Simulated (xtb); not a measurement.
Cl2Pb (SMILES [Cl][Pb][Cl]), singlet, geometry from GFN2-xTB (such geometries of metal compounds can be far from the true shape); GFN2-xTB in xtb 6.7.1.

A correct input:

Input for xtb:
```
$ xtb mol.xyz --gfn 2 --chrg 0 --uhf 0 --json

# file mol.xyz
3

Pb     0.00765115    -0.01117216     0.46344358
Cl     1.26191218     1.44651416    -1.10463352
Cl    -1.29881774    -1.39262489    -1.13080023
```

It converges to -11.49393 Eh.

Edit:
```diff
-$ xtb mol.xyz --gfn 2 --chrg 0 --uhf 0 --json
+$ xtb mol.xyz --gfn 2 --chrg 0 --uhf 1 --json
```

Predict the outcome of the edited job.

--uhf was given the multiplicity, not the number of unpaired electrons. The program accepts it and gives the same energy as the correct input, -11.49393 Eh, so here the slip does no harm.

Edit:
```diff
 # file mol.xyz
-3
+4
```

What does the program do after this edit?

The first line of the XYZ file counts one atom too many. The program stops before any SCF cycle: `-1- Error: Atom number missmatch in xyz file`.

Edit:
```diff
-$ xtb mol.xyz --gfn 2 --chrg 0 --uhf 0 --json
+$ xtb mol.xyz --gfn 2 --chrg 0 --uhf 0 --alpb aetone --json
```

What does the program do after this edit?

The solvent name is misspelt. The program stops before any SCF cycle: `-1- solv_model_loadInternalParam: solvent: 'aetone' is not parametrized`.

Edit:
```diff
-Pb     0.00765115    -0.01117216     0.46344358
-Cl     1.26191218     1.44651416    -1.10463352
-Cl    -1.29881774    -1.39262489    -1.13080023
+Pb    0.01445858   -0.02111232    0.87578144
+Cl    2.38466841    2.73351560   -2.08745482
+Cl   -2.45440981   -2.63167964   -2.13690274
```

What happens when this is run?

Coordinates in bohr were typed where the program reads ångström. The run ends without an error, but with the wrong result: -11.28094 Eh against -11.49393 Eh for the correct input (133.7 kcal/mol). Signs: gap 0.08 eV in place of 2.70 eV; gradient norm 0.016 Eh/bohr in place of 0.000 Eh/bohr.
